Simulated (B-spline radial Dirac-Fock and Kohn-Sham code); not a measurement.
## Binding energies of Th³⁴⁺ at several levels of theory

System: the Th³⁴⁺ ion, configuration [Kr] 4d10 4f10.

The density-functional columns are spherical, spin-unpolarised Dirac-Kohn-Sham results without Breit or QED terms: −ε is minus the orbital energy of the initial state and ΔSCF the difference of two total energies. The reference in the last column comes from Dirac-Fock energy differences between relaxed states, corrected for Breit and QED terms. All numbers are from a B-spline atomic structure program, in eV; a selection of levels is shown. The Kohn-Sham columns are given as differences from the reference. For the 1s level of heavy atoms much of the gap between ΔSCF and the reference is the Breit and QED part, -681.1 eV here; for other levels the error of the functional can be larger.

| level | LDA −ε − DF | LDA ΔSCF − DF | Dirac-Fock |
| --- | --- | --- | --- |
| 1s | -87.0 | +676.3 | 110831.4 |
| 2s | -201.2 | -39.3 | 21650.3 |
| 2p1/2 | -131.7 | +74.4 | 20868.4 |
| 2p3/2 | -168.3 | -2.1 | 17473.1 |
| 3s | -126.2 | -65.2 | 6336.7 |
| 3p1/2 | -102.6 | -37.6 | 5985.5 |
| 3p3/2 | -103.3 | -45.2 | 5195.9 |
| 3d3/2 | -79.6 | -12.3 | 4641.9 |
| 3d5/2 | -82.3 | -17.4 | 4481.9 |
| 4s | -70.3 | -37.3 | 2407.0 |
| 4p1/2 | -59.7 | -26.4 | 2248.5 |
| 4p3/2 | -59.1 | -28.2 | 2030.1 |
| 4d3/2 | -43.2 | -11.8 | 1775.6 |
| 4d5/2 | -43.4 | -12.7 | 1733.8 |
| 4f | -31.0 | +1.2 | 1406.9 |

Values without a named source are computed, but for edge energies of neutral atoms, which are taken from tables.
